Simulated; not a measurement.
`ClC(=[Se])CBr` and `ClC(Cl)=[Se]` differ in one atom or group.

PBE0-D4/def2-TZVP geometries, multiplicity 1. Each molecule was computed in one conformer, which needn't be the lowest.

Scalar relativity is left out up to krypton.

```json
{"property": "LUMO energy (ωB97M-V/def2-TZVPP) / eV", "`ClC(=[Se])CBr`": "-1.19"}
{"property": "LUMO energy (PBE0/def2-TZVPP) / eV", "`ClC(=[Se])CBr`": "-3.22"}
{"property": "HOMO–LUMO gap (PBE/def2-TZVPP) / eV", "`ClC(=[Se])CBr`": "1.76"}
{"property": "size of the dipole moment (ωB97M-V/def2-TZVPP) / D", "`ClC(=[Se])CBr`": "1.47"}
{"property": "size of the dipole moment (B3LYP/def2-TZVPP) / D", "`ClC(=[Se])CBr`": "1.46"}
{"property": "HOMO energy (PBE/def2-TZVPP) / eV", "`ClC(=[Se])CBr`": "-5.73"}
```

**Question.** Give the same properties after the change, and the shifts. (An estimate is asked.)

**Answer.** The calculation gave: 
| property | `ClC(Cl)=[Se]` | shift |
| --- | --- | --- |
| LUMO energy (ωB97M-V/def2-TZVPP) / eV | -1.03 | 0.16 |
| LUMO energy (PBE0/def2-TZVPP) / eV | -3.08 | 0.14 |
| HOMO–LUMO gap (PBE/def2-TZVPP) / eV | 1.99 | 0.23 |
| size of the dipole moment (ωB97M-V/def2-TZVPP) / D | 0.68 | -0.79 |
| size of the dipole moment (B3LYP/def2-TZVPP) / D | 0.69 | -0.77 |
| HOMO energy (PBE/def2-TZVPP) / eV | -5.79 | -0.06 |

With PBE0 the HOMO falls by 0.08 eV and the LUMO rises by 0.14 eV, so the gap widens by about 0.22 eV. PBE moves the HOMO by -0.06 eV and ωB97M-V by -0.05 eV. The zero-point energy changes by -73.6 kJ/mol with -9 modes. Dipoles are sizes alone; their direction can turn.

B3LYP here is the variant with VWN-RPA as its local correlation; programs differ in this.

Spin–orbit coupling is left out; it splits and shifts lone-pair levels of the heavy atoms by tenths of an eV.

Wall-clock times of runs on species here (4 to 7 atoms): PBE0-D4/def2-TZVPP single point (2 runs), 3.7 to 9 s each on 2 threads; B97M-V/def2-TZVPP single point (2 runs), 8.5 to 17 s each on 2 threads; PBE0-D4/def2-TZVP relaxation (2 runs), 20 to 30 s each on 2 threads, plus one NVIDIA H100 GPU for one of the runs; PBE0-D4/def2-TZVP vibrational analysis (2 runs), 28 to 78 s each on 2 threads, plus one NVIDIA H100 GPU for one of the runs. They ran on AMD EPYC 7R13 or Arm Neoverse V1. The hosts and some GPUs were shared, so the times are rough. The program was a development build.
